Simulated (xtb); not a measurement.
C2H5BClN, SMILES B(C=C)(Cl)N. All values are semi-empirical tight-binding results from xtb (GFN2-xTB unless named), good for trends rather than for accurate numbers. Geometry optimised at GFN2-xTB. The structure was generated by enumeration, and PubChem lists no compound with its InChIKey, so it may never have been made. One conformer was computed; it need not be the lowest.

Computed properties:
- orbital gap = 3.97 eV
- dipole moment = 3.42 D
- zero-point energy = 45.5 kcal/mol
- G − E(el) at 298.15 K (modified RRHO) = 26.6 kcal/mol
- static polarisability (D4 model) = 59.8 bohr³
- solvation energy, GFN2-xTB/ALPB(water) = -5.2 kcal/mol
- solvation energy, GFN2-xTB/ALPB(acetonitrile) = -6.5 kcal/mol
